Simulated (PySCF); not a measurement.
Several orderings of computed values.

All species are isolated and taken at one optimised geometry, non-relativistic unless stated; the electronic structure was computed with PySCF and density fitting.

Dipoles, sizes and rotational constants follow the conformer. The torsions of the flexible species, by atom-mapped SMILES:
- `[CH3:1][O:2][C:3](=[O+:4])[CH:5]1[CH2:6][CH2:7][CH2:8]1`: C1–O2–C3–O4 2°, O2–C3–C5–C6 -130°
- `[CH3:1][CH2:2][SiH2:3][C:4]([SiH3:5])[SiH3:6]`: C1–C2–Si3–C4 -62°, C2–Si3–C4–Si5 105°
- `[CH2:1][CH2:2][SiH2:3][CH:4]([SiH3:5])[SiH3:6]`: C1–C2–Si3–C4 -56°, C2–Si3–C4–Si5 -59°
- `[N:1]#[C:2][CH2:3][C:4]1=[CH:5][C:6]2[C@@H:7]3[C@H:8]2[C@H:9]13`: C2–C3–C4–C5 -121°
- `[CH2:1]=[C:2]1[CH:3]=[C:4][C:5]([CH2:6][C:7]#[N:8])=[CH:9]1`: C4–C5–C6–C7 180°
- `[CH:1]#[C:2][c:3]1[cH:4][cH:5][cH:6][cH:7][c:8]1[NH:9]`: H–N9–C8–C7 180°
- `[CH2:1]=[C:2]1[CH:3]=[CH:4][C:5]([CH:6][C:7]#[N:8])=[CH:9]1`: C4–C5–C6–C7 0°
- `[CH3:1][CH2:2][SiH:3][CH:4]([SiH3:5])[SiH3:6]`: C1–C2–Si3–C4 -92°, C2–Si3–C4–Si5 -74°
- `[CH2:1][SiH:2]([OH:3])[OH:4]`: H–O3–Si2–C1 -56°, H–O4–Si2–C1 -121°

Task: Rank by isotropic g value, highest first (unrestricted B3LYP/pcH-1, mean-field spin–orbit at GFN2-xTB geometries).
A. `[NH]c1ccccc1C#C` [radical]
B. `C1(C=C([C]=C1)CC#N)=C` [radical]
C. `CC[SiH2][C]([SiH3])[SiH3]` [radical]
D. `[CH2]C[SiH2]C([SiH3])[SiH3]` [radical]
E. `COC(=[O+])C1CCC1` [radical]
F. `N#CCC1=C[C]2[C@@H]3[C@H]2[C@H]13` [radical]

Result: E (2.00532), A (2.00348), C (2.00275), D (2.00258), F (2.00235), B (2.00216).

Task: By how much do the two ends of that ranking differ?

Result: By 0.00316, between `COC(=[O+])C1CCC1` [charge +1 and doublet state] and `C=C1C=[C]C(CC#N)=C1` [doublet state].

Task: Rank by smallest rotational constant, highest first (GFN2-xTB).
A. `CC[SiH]C([SiH3])[SiH3]` [radical]
B. `[CH2][SiH](O)O` [radical]
C. `COC(=[O+])C1CCC1` [radical]
D. `[CH2]c1ccc(C#N)cc1` [radical]
E. `[CH2]C[SiH2]C([SiH3])[SiH3]` [radical]
F. `C#Cc1ccccc1[NH]` [radical]
G. `C=C1C=CC([CH]C#N)=C1` [radical]

Result: B (3.785 GHz), C (1.253 GHz), E (1.076 GHz), F (1.023 GHz), A (0.930 GHz), D (0.878 GHz), G (0.793 GHz).

Task: Give the two extremes of that set in cm⁻¹.

Result: `C=C1C=CC([CH]C#N)=C1` [doublet state]: 0.0265 cm⁻¹; `[CH2][SiH](O)O` [doublet state]: 0.1263 cm⁻¹.

Cost: 10 timed runs behind this (inputs of 9 to 19 atoms) took 15 s to 2 min of wall time each (median 87 s), on one thread of various Arm Neoverse and Intel Xeon processors. The hosts were shared, so the times are rough.
